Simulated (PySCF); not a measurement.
Nuclear quadrupole coupling in `CC(=O)[C@@H]1C[Si@@H](Cl)O[SiH2]1`

Species: C4H9ClO2Si2.
Cartesian coordinates in Å at the GFN2-xTB level; atoms count from 1:
```xyz
18
C4H9ClO2Si2 angstrom
C      2.5302    0.1625    0.4417
C      1.0655    0.5121    0.4074
O      0.5615    1.2824    1.2009
C      0.2381   -0.1641   -0.6155
C     -0.9678    0.7194   -0.9421
Si    -2.0308    0.7164    0.6412
Cl    -3.9754    0.6418    0.1071
O     -1.6556   -0.8164    1.1497
Si    -0.5031   -1.6558    0.3839
H      3.0369    0.7224   -0.3441
H      2.6766   -0.8977    0.2537
H      2.9632    0.4403    1.3992
H      0.8211   -0.4507   -1.4892
H     -1.5284    0.2916   -1.7764
H     -0.6347    1.7116   -1.2476
H     -1.9046    1.6032    1.7714
H     -1.0829   -2.6149   -0.5479
H      0.3817   -2.1981    1.4007
```

Field gradients from the PBE0/pcSseg-1 density (PySCF, non-relativistic), principal values in atomic units, ordered |Vxx| ≤ |Vyy| ≤ |Vzz|:

```json
{"atom": "O3", "Vxx": "0.5856", "Vyy": "1.2192", "Vzz": "-1.8048"}
{"atom": "Cl7", "Vxx": "-0.8225", "Vyy": "-1.0421", "Vzz": "1.8646"}
{"atom": "O8", "Vxx": "-0.3119", "Vyy": "-0.6101", "Vzz": "0.9219"}
```

Find the asymmetry η = (Vxx − Vyy)/Vzz and the couplings χ = eQV/h (234.96 MHz × Q in barn × V in au), with Q(17O) = −0.0256 b, Q(35Cl) = −0.0817 b.

| atom | environment | nucleus | η | χzz (MHz) | χxx (MHz) | χyy (MHz) |
| --- | --- | --- | --- | --- | --- | --- |
| O3 | ketone oxygen | 17O | 0.35 | 10.86 | -3.52 | -7.33 |
| Cl7 | silicon-bound chlorine | 35Cl | 0.12 | -35.79 | 15.79 | 20.00 |
| O8 | siloxane oxygen | 17O | 0.32 | -5.55 | 1.88 | 3.67 |

The tensor is traceless: Vxx + Vyy + Vzz = 0.

What is Vzz at O3 in SI units (1 au = 9.71736 × 10²¹ V/m²)?

-1.8048 au = -17.538 × 10²¹ V/m².

What couplings would deuterons (Q(2H) = 0.00286 b) have in place of the hydrogens, at this geometry?

```csv
atom,bonded to,bond length (Å),Vzz (au),η,χzz (kHz)
H10,C1,1.090,0.3109,0.03,209
H11,C1,1.087,0.3145,0.04,211
H12,C1,1.087,0.3122,0.01,210
H13,C4,1.089,0.3152,0.06,212
H14,C5,1.092,0.3080,0.04,207
H15,C5,1.090,0.3136,0.05,211
H16,Si6,1.442,0.1750,0.04,118
H17,Si9,1.457,0.1631,0.01,110
H18,Si9,1.453,0.1662,0.02,112
```

Isolated species at its GFN2-xTB geometry (one conformer only). GFN2-xTB bond lengths can be off by several hundredths of an ångström, more for odd bonds, and the gradients follow them. With so small a basis the couplings can be 20 % off.

The PBE0/pcSseg-1 NMR shielding run behind this (18 atoms in its input) took 94 s of wall time on one thread of Arm Neoverse N1, with a peak memory of 1.1 GiB. The host was shared with other jobs.
